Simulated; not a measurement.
An input meant for MgB6 (charge 0, singlet).

```yaml
crystal:
  periodic: [false, false, false]
  atoms:
    - {symbol: Mg, position_ang: [-2.894788, 0.163695, 0.973834]}
    - {symbol: B, position_ang: [1.388163, 0.620519, 0.741535]}
    - {symbol: B, position_ang: [-1.529703, 0.323823, -0.635238]}
    - {symbol: B, position_ang: [-0.470703, -0.781787, -0.820669]}
    - {symbol: B, position_ang: [2.477901, -0.204573, 0.066310]}
    - {symbol: B, position_ang: [-0.088176, 0.613951, 0.132460]}
    - {symbol: B, position_ang: [1.117306, -0.735618, -0.458243]}
basis:
  gaussian: {orbitals: ANO-RCC-VTZP}
hamiltonian: {xc: {name: HF}}
correlation: {method: mp2, frozen_orbitals: {Mg: 0}}
scf: {omitted_lower_state_checks: [starts]}
output: {forces: true}
```

```sh
$ dft run in.yaml --threads 4 --pin off --events-out ev --progress --plain --max-ram 8704MiB
```

Shortened log:

```
Functional definition: HF
Error: "frozen_orbitals" has no count for B
```

In this input frozen orbitals are typed for one element alone, and the program wants a count for each (the count typed has to fit that element's core, too). The program refused the input.

Run time: the run behind this (7 atoms in its input) lasted 0.1 s of wall time on 4 threads of Intel Xeon at 2.7 GHz. The host was shared, and the program was a development build.
